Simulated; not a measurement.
Reactions of C5H9N, SMILES `CCC(C)C#N`.

Gas-phase electronic energies from the program, PBE0-D4/def2-TZVP geometries. CCSD(T)/CBS is the MP2 limit (def2-TZVPP, def2-QZVPP) plus CCSD(T) − MP2 in def2-TZVPP, frozen cores. This one scheme is used for every species. Functionals use def2-TZVPP. def2 core potentials past Kr. For As, Br, Ga, I outer-core shells are correlated without core-valence functions, which leaves a few kJ/mol of doubt a bond. Scalar relativity is left out up to krypton. Each species was taken in one conformer, which may not be the lowest.

```csv
reaction,HF/CBS(def2) (eV),B2PLYP (eV),MP2/CBS(def2) (eV),PBE0-D4 (eV)
`CCC(C)C#N` + HBr → `CCC(C)Br` + `C#N`,0.50,0.40,0.34,0.46
`CCC(C)C#N` + `[SiH3][AsH2]` → `CC[AsH][SiH3]` + `CCC#N`,0.03,-0.02,-0.01,0.00
`CCC(C)C#N` + `[SiH3]S` → `N#CS[SiH3]` + `CCCC`,0.47,0.32,0.37,0.34
`CCC(C)C#N` + `N[SiH](F)S` → `CS[SiH](N)F` + `CCCC#N`,0.16,0.17,0.21,0.16
`CCC(C)C#N` + HI → `CCI` + `CCC#N`,0.02,0.01,0.01,0.06
`CCC(C)C#N` + H₂S → `CCC(C)S` + `C#N`,0.61,0.50,0.42,0.51
`CCC(C)C#N` + `OCO` → `N#COCO` + `CCCC`,0.83,0.83,1.02,0.81
`CCC(C)C#N` + `OCCO` → `COCCO` + `CC(C)C#N`,0.27,0.36,0.47,0.41
`CCC(C)C#N` + `[CH2]1[CH2][GaH]1` → `C[CH]1[CH2][GaH]1` + `CC(C)C#N`,0.05,0.02,0.02,0.03
`CCC(C)C#N` + `C=C(C)C(=O)O` → `C=C(C)C(=O)OC` + `CCCC#N`,0.36,0.43,0.56,0.48
```

Question: Give the CCSD(T)/CBS values in the same order. (Estimate.)

Answer: the program gave: 0.35, 0.01, 0.39, 0.21, 0.03, 0.43, 0.96, 0.43, 0.03, 0.50 eV.

Largest T1 diagnostic: 0.014, for `C=C(C)C(=O)O`.

Wall times of runs on species here (2 to 15 atoms): PBE0-D4/def2-TZVPP single point (26 runs), 0.25 to 16 s each on 2 to 4 threads, plus one NVIDIA H100 GPU for 3 of the runs; PBE0-D4/def2-TZVP vibrational analysis (20 runs), 2.9 s to 4.7 min each on 2 to 4 threads, plus one NVIDIA H100 GPU for 2 of the runs. They ran on various AMD EPYC, Arm Neoverse and Intel Xeon processors (where recorded). Some hosts and some GPUs were shared, and the program was a development build.
